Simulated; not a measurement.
The structure below was handed to an optimiser as a first guess. HfFCl3, start shape: square planar, trans Cl/Cl, Cl/F.

```xyz
5

Hf     0.0874     0.0000     0.0000
F      2.3402     0.0000     0.0000
Cl     0.0874     2.6898     0.0000
Cl    -2.6024     0.0000     0.0000
Cl     0.0874    -2.6898     0.0000
```
Charge 0, spin multiplicity 1.

Question: Does this structure survive relaxation with PBE0/def2-TZVP with def2 ECPs, restricted, and what comes out?

Answer: After 6 energy evaluations the energy has fallen by 285.1 kJ/mol and the intended bonds are there, in a shape that is square planar, trans Cl/Cl, Cl/F. The end point (C2v): first-order saddle, 133i cm⁻¹. The lowest imaginary mode moves mainly F2. The symmetry of the start probably held the run here.
Followed downhill from there, the structure relaxes by a further 212.2 kJ/mol and now the bonds are those of the previous point, in a shape that is tetrahedral (now against before: Cl–Hf 2.33 against 2.37/2.38 Å; sorted bond angles differing by up to 71°). The end point (C3v): minimum.

Final geometry:
```xyz
5

Hf     0.0518     0.0000     0.0731
F      1.4004     0.0000     1.3848
Cl     0.2835     1.9070    -1.2376
Cl    -2.0193     0.0000     1.1308
Cl     0.2835    -1.9070    -1.2376
```

Spin–orbit coupling is left out, which matters for heavy atoms. Bonds are judged by distance (1.2 times the sum of covalent radii, 1.32 for bridging hydrogen, 1.5 where pieces are held stiffly; atoms across a flat four-ring of two O, N, S or halogen bridges, and doubly bridged s-block atoms, are not joined).
